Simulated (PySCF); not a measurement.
CH$_{2}$NO, charge -1, singlet, geometry from GFN2-xTB (a state made from the parent by changing its charge) (in this run its highest filled SCF level lies above zero, so its values depend strongly on the basis, on diffuse functions most of all); BLYP/6-31+G*, TDA run with PySCF.

PySCF was given this input:
```python
from pyscf import gto, scf, dft, tdscf

mol = gto.Mole()
mol.atom = '''
    N     0.89293139   -0.77136616   -0.06179665
    C    -0.27418293   -0.22032537    0.05089833
    O    -0.64186298    0.97192023    0.01527281
    H     1.60507409   -0.04206555   -0.20496197
    H    -1.07559246   -1.01178095    0.20996608
'''
mol.basis = '6-31+g*'
mol.charge = -1
mol.verbose = 4
mol.build()

mf = dft.RKS(mol)
mf.xc = 'blyp'
mf.kernel()
td = mf.TDA()
td.nstates = 5
td.conv_tol = 1e-3
td.kernel()
td.analyze()
```

It wrote (shortened):

```
PySCF version 2.14.0

[INPUT] verbose = 4
[INPUT] num. atoms = 5
[INPUT] num. electrons = 24
[INPUT] charge = -1
[INPUT] spin (= nelec alpha-beta = 2S) = 0
[INPUT] symmetry False subgroup None
[INPUT] Mole.unit = angstrom
[INPUT] Symbol           X                Y                Z      unit          X                Y                Z       unit  Magmom
[INPUT]  1 N      0.892931390000  -0.771366160000  -0.061796650000 AA    1.687395775127  -1.457670784157  -0.116778743916 Bohr   0.0
[INPUT]  2 C     -0.274182930000  -0.220325370000   0.050898330000 AA   -0.518130645731  -0.416354607593   0.096183903898 Bohr   0.0
[INPUT]  3 O     -0.641862980000   0.971920230000   0.015272810000 AA   -1.212945241697   1.836663049624   0.028861428053 Bohr   0.0
[INPUT]  4 H      1.605074090000  -0.042065550000  -0.204961970000 AA    3.033150439735  -0.079492368779  -0.387321989251 Bohr   0.0
[INPUT]  5 H     -1.075592460000  -1.011780950000   0.209966080000 AA   -2.032575171047  -1.911988893552   0.396778386649 Bohr   0.0

nuclear repulsion = 64.1337346187248
number of shells = 28
number of NR pGTOs = 101
number of NR cGTOs = 58
basis = 6-31+g*
ecp = {}

******** <class 'pyscf.dft.rks.RKS'> ********
method = RKS
initial guess = minao
damping factor = 0
level_shift factor = 0
DIIS = <class 'pyscf.scf.diis.CDIIS'>
diis_start_cycle = 1
diis_space = 8
diis_damp = 0
SCF conv_tol = 1e-09
SCF conv_tol_grad = None
SCF max_cycles = 50
direct_scf = True
direct_scf_tol = 1e-13
XC library pyscf.dft.libxc version 7.1.2
    S. Lehtola, C. Steigemann, M. J. T. Oliveira, and M. A. L. Marques,  SoftwareX 7, 1–5 (2018)
XC functionals = blyp
    A. D. Becke,  Phys. Rev. A 38, 3098 (1988)
    C. Lee, W. Yang, and R. G. Parr,  Phys. Rev. B 37, 785 (1988)
    B. Miehlich, A. Savin, H. Stoll, and H. Preuss,  Chem. Phys. Lett. 157, 200 (1989)
radial grids:
    Treutler-Ahlrichs [JCP 102, 346 (1995); DOI:10.1063/1.469408] (M4) radial grids

becke partition: Becke, JCP 88, 2547 (1988); DOI:10.1063/1.454033
pruning grids: <function nwchem_prune>
grids dens level: 3
symmetrized grids: False
atomic radii adjust function: <function treutler_atomic_radii_adjust>
small_rho_cutoff = 0
Set gradient conv threshold to 3.16228e-05
Initial guess from minao.
tot grids = 61720
init E= -169.499849876206
  HOMO = -0.304943726829163  LUMO = -0.0552093710432224  gap/eV = 6.79562
cycle= 1 E= -169.071497214866  delta_E= 0.428  |g|= 0.947  |ddm|= 2.24
  HOMO = 0.188608022271911  LUMO = 0.19512635473415  gap/eV = 0.17737
cycle= 2 E= -164.917073509215  delta_E= 4.15  |g|= 3.15  |ddm|= 68.4
  HOMO = -0.0372595628251329  LUMO = 0.143285716327644  gap/eV = 4.91289
cycle= 3 E= -169.205398457893  delta_E= -4.29  |g|= 0.52  |ddm|= 68.2
  HOMO = 0.0135169214779207  LUMO = 0.154825070423304  gap/eV = 3.84519
cycle= 4 E= -169.199732636066  delta_E= 0.00567  |g|= 0.581  |ddm|= 1.25
  HOMO = 0.0339398607812655  LUMO = 0.17049078833414  gap/eV = 3.71574
cycle= 5 E= -169.271323615559  delta_E= -0.0716  |g|= 0.145  |ddm|= 0.583
  HOMO = 0.0243979522055501  LUMO = 0.167844356654821  gap/eV = 3.90338
cycle= 6 E= -169.275804521578  delta_E= -0.00448  |g|= 0.0519  |ddm|= 0.178
  HOMO = 0.0240258801020708  LUMO = 0.16801703746499  gap/eV = 3.91820
cycle= 7 E= -169.276378597613  delta_E= -0.000574  |g|= 0.0111  |ddm|= 0.065
  HOMO = 0.0224272800869402  LUMO = 0.167716697232631  gap/eV = 3.95353
cycle= 8 E= -169.276413241245  delta_E= -3.46e-05  |g|= 0.00166  |ddm|= 0.0331
  HOMO = 0.0222889720765568  LUMO = 0.167612313684207  gap/eV = 3.95445
cycle= 9 E= -169.276413928878  delta_E= -6.88e-07  |g|= 0.000699  |ddm|= 0.00363
  HOMO = 0.0222607076601242  LUMO = 0.167621459650282  gap/eV = 3.95547
cycle= 10 E= -169.276414054135  delta_E= -1.25e-07  |g|= 4.26e-05  |ddm|= 0.00128
  HOMO = 0.0222539655829951  LUMO = 0.167619071348344  gap/eV = 3.95559
cycle= 11 E= -169.276414054662  delta_E= -5.27e-10  |g|= 7.21e-06  |ddm|= 0.000104
  HOMO = 0.0222506994781035  LUMO = 0.167618393144304  gap/eV = 3.95566
Extra cycle  E= -169.276414054622  delta_E= 3.99e-11  |g|= 1.54e-05  |ddm|= 5.87e-05
converged SCF energy = -169.276414054622

******** <class 'pyscf.tdscf.rks.TDA'> for <class 'pyscf.dft.rks.RKS'> ********
nstates = 5 singlet
deg_eia_thresh = 1.000e-03
wfnsym = None
conv_tol = 0.001
eigh lindep = 1e-12
eigh level_shift = 0
eigh max_cycle = 100

Excitation energies (eV)
[3.97127367 4.10947222 4.16882076 4.1711271  4.611252  ]

** Singlet excitation energies and oscillator strengths **
Excited State   1:      3.97127 eV    312.20 nm  f=0.0140
      11 -> 13        0.70651
Excited State   2:      4.10947 eV    301.70 nm  f=0.0441
      12 -> 13       -0.65868
      12 -> 14        0.20537
      12 -> 15        0.11667
Excited State   3:      4.16882 eV    297.41 nm  f=0.0014
      11 -> 14       -0.70638
Excited State   4:      4.17113 eV    297.24 nm  f=0.0302
      12 -> 13        0.20157
      12 -> 14        0.67474
Excited State   5:      4.61125 eV    268.87 nm  f=0.0162
      11 -> 15        0.70532

** Transition electric dipole moments (AU) **
state          X           Y           Z        Dip. S.      Osc.
  1         0.0486      0.0262      0.3753      0.1439      0.0140
  2        -0.3761      0.5449      0.0107      0.4385      0.0441
  3        -0.0169     -0.0094     -0.1140      0.0134      0.0014
  4         0.4338      0.3180     -0.0789      0.2955      0.0302
  5         0.0485      0.0261      0.3745      0.1433      0.0162

** Transition velocity dipole moments (imaginary part, AU) **
state          X           Y           Z        Dip. S.      Osc.
  1         0.0047      0.0026      0.0366      0.0014      0.0063
  2        -0.0323      0.0385      0.0015      0.0025      0.0112
  3        -0.0027     -0.0014     -0.0184      0.0003      0.0015
  4         0.0551      0.0312     -0.0094      0.0041      0.0178
  5         0.0107      0.0058      0.0825      0.0070      0.0274

** Transition magnetic dipole moments (imaginary part, AU) **
state          X           Y           Z
  1         0.4014      0.2508     -0.0695
  2        -0.0563     -0.0303     -0.4349
  3        -0.0442     -0.0752      0.0116
  4        -0.0167     -0.0093     -0.1274
  5        -0.1390     -0.1120      0.0258
```
